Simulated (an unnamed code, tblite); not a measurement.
Cost and result up the ladder for (Me2Ga-mu-NH2)3 (C6H24Ga3N3) (36 atoms). Charge 0, multiplicity 1. Geometry: PBE-D4/def2-SVP.

```xyz
36

Ga    1.1452   -1.2923    1.0055
C     2.1202   -2.7005   -0.0123
C     1.2699   -1.1232    2.9867
N    -0.8135   -1.3999    0.4676
Ga   -1.3919   -0.6801   -1.3434
C    -0.0538   -1.1769   -2.7332
C    -3.3440   -1.0519   -1.5276
N    -1.1799    1.3176   -1.0156
Ga    0.2032    2.0195    0.3032
C     1.0346    3.6396   -0.5135
C    -0.6680    2.0232    2.0948
N     1.5820    0.5286    0.2111
H     3.2129   -2.6340    0.1717
H     1.8017   -3.7150    0.3076
H     1.9542   -2.6250   -1.1058
H     2.3183   -0.9436    3.3056
H     0.9395   -2.0598    3.4829
H     0.6509   -0.2926    3.3818
H    -1.3910   -0.9591    1.1990
H    -1.0870   -2.3938    0.4970
H    -0.3836   -0.8270   -3.7334
H     0.0718   -2.2772   -2.7958
H     0.9500   -0.7437   -2.5429
H    -3.7573   -0.5831   -2.4451
H    -3.9248   -0.6661   -0.6635
H    -3.5434   -2.1414   -1.6016
H    -2.0943    1.6947   -0.7256
H    -1.0027    1.7578   -1.9306
H     1.8780    4.0166    0.1020
H     0.3004    4.4676   -0.6004
H     1.4311    3.4352   -1.5302
H    -1.2202    1.0848    2.3087
H     0.0781    2.1551    2.9051
H    -1.3907    2.8615    2.1750
H     2.4296    0.8759    0.6852
H     1.8745    0.4085   -0.7701
```

The unnamed code on 2 threads of AMD EPYC 7R13 on a shared host and a share (18 GiB) of an NVIDIA H100 80GB HBM3; xTB runs through tblite on one thread. Times are rough, summed over both states, and most runs start from the orbitals of an earlier one. PBE0-D4/def2-TZVP serves as the yardstick here, not as an exact answer. The other state is a doublet.

The xTB rows come from tblite. Single mean-field runs in def2-TZVP are fitted with def2-universal-jkfit. HOMO above LUMO, or a gap near zero within one spin, warns that the state may not be the lowest or that an electron is smeared out.

Raw xTB energies of ions are shifted by several eV.

```tsv
level	functions	wall time	vertical IE (eV)	difference from PBE0-D4/def2-TZVP (eV)	remarks
GFN2-xTB	87	–	11.98	3.53	–
GFN1-xTB	111	–	12.38	3.93	–
PBE-D4/def2-TZVP	567	15 s	7.84	-0.61	gap within one spin near zero (+1 doublet)
PBE0-D4/def2-TZVP (with forces)	567	17 s	8.45	0.00	–
B97M-V/def2-TZVP	567	24 s	8.10	-0.36	gap within one spin near zero (+1 doublet)
```
